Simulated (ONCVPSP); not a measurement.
**Plane-wave convergence, ONCV potential for Th (Z = 90)**

- Element: Th
- Generator: ONCVPSP 4.0.1
- Type: optimised norm-conserving Vanderbilt (ONCV)
- Functional: PBEsol
- Relativity: scalar-relativistic
- Frozen core: [Xe] 4f14 5d10
- Valence charge: 12
- Reference configuration: 6s2 6p6 6d2 7s1.75 (charge +0.25)
- Partial waves: 6s+7s: rc 2.50 bohr, ncon 3, nbas 7, qcut 4.5 1/bohr, 2 projectors; 6p: rc 2.35 bohr, ncon 4, nbas 9, qcut 5.6 1/bohr, 2 projectors, debl 1.8 Ha; 6d: rc 2.65 bohr, ncon 5, nbas 9, qcut 3.8 1/bohr, 1 projector; f scattering state at 0.29 Ha: rc 2.55 bohr, ncon 5, nbas 8, qcut 4.9 1/bohr, 2 projectors, debl 2.7 Ha
- Local potential: polynomial inside 1.70 bohr (lpopt 4, dvloc0 0 Ha)
- Core correction: none

In the f channel the program set the typed energies aside and used -0.193, 2.507 Ha.

Problem. For each optimised wave give the share of its norm inside rc, the residual kinetic energy above qcut (Ha) and the cutoffs (Ha) for errors of 10, 1, 0.1 and 0.01 mHa per electron.

Solution.

```
         wave  norm inside rc  residual KE  10 mHa  1 mHa  0.1 mHa  0.01 mHa
           6s           0.963      6.9e-06     4.7    6.9      8.5       9.9
           7s           0.101      1.3e-05     3.3    6.9      8.7      11.1
           6p           0.799      2.8e-06     7.7   10.8     12.9      14.6
p projector 2           0.096      9.0e-06     7.6   11.2     13.6      16.4
           6d           0.420      1.3e-04     3.1    4.2      8.3      36.6
f projector 1           0.894      4.0e-02    22.9   37.4     42.1      50.5
f projector 2           0.196      2.0e-01    38.1   48.4     53.5      59.7
```

The occupied waves need 11 Ha and 13 Ha for 1 and 0.1 mHa. The cutoffs count occupied waves only; projector 2 of the f channel, the hardest unoccupied one, needs 48 Ha at the loose tolerance. Note: no bound ghost flagged; GHOST(+) flagged for s at 60.8 eV.

Cost: the ONCVPSP run behind this needed 8.1 s of wall time on one thread (processor not recorded).
